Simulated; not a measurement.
C2H6SeSi2 can be A, `[SiH3]C1=C[Se][SiH2]1`, or B, `C1=C[Se][SiH2][SiH2]1`.

Computed with an electronic-structure code on PBE0-D4/def2-TZVP structures; ΔE is electronic, products minus reactants. CCSD(T)/CBS is the MP2 limit (def2-TZVPP, def2-QZVPP) plus CCSD(T) − MP2 in def2-TZVPP, frozen cores. DFT in def2-TZVPP. B3LYP here is the variant with VWN-RPA as its local correlation; programs differ in this. For Se outer-core shells are correlated without core-valence functions, which leaves a few kJ/mol of doubt a bond. Scalar relativity is left out up to krypton.

(1) Which isomer does CCSD(T)/CBS put lower? Give the gap. (Estimate.)

(2) Give E(B) − E(A) in kJ/mol with HF/def2-TZVPP, CCSD(T)/def2-TZVPP, B2PLYP, r2SCAN-D4, ωB97M-V, CCSD/def2-TZVPP, B3LYP-D4. (Best estimate.)

Largest T1 diagnostic: 0.013.

## Answers

(1) Computed: B, by 52.3 kJ/mol.

(2) The calculation gave: HF/def2-TZVPP -44.4, CCSD(T)/def2-TZVPP -51.0, B2PLYP -49.0, r2SCAN-D4 -58.6, ωB97M-V -48.3, CCSD/def2-TZVPP -50.8, B3LYP-D4 -56.3. None reverses the order clearly.

The D4 term adds −3.9 kJ/mol with B3LYP and −1.9 kJ/mol with PBE0; it sums over pairs of atoms, weighted by their polarisabilities, and B3LYP, whose exchange is more repulsive, gets the larger term.

Wall-clock times of runs on species here (11 atoms): PBE0-D4/def2-TZVPP single point (2 runs), 5.5 to 8.5 s each; CCSD(T)/def2-TZVPP single point (2 runs), 5.7 to 9.2 min each. They ran on 4 threads of Arm Neoverse N1 or Arm Neoverse V1. The hosts were shared, and the program was a development build.
